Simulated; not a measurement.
Input:

Input:
```yaml
crystal:
  periodic: [false, false, false]
  atoms:
    - {symbol: C, position_ang: [-0.43645437, 0.17143429, 0.12164125]}
    - {symbol: N, position_ang: [0.67544959, -0.26530887, -0.18824998]}
    - {symbol: H, position_ang: [-1.41011651, -0.44169056, 0.22509177]}
    - {symbol: H, position_ang: [-0.69930434, 1.27024694, 0.36281065]}
basis:
  gaussian:
    orbitals: def2-SVP
hamiltonian:
  xc: {name: PBE0}
total_charge: -1
```

Problem. What final total energy does it print?

Solution. -93.78624 Eh (PBE0/def2-SVP). The basis has 38 functions.

It need not be the lowest isomer of its formula. Whether it binds its extra electron was not tested at this geometry.
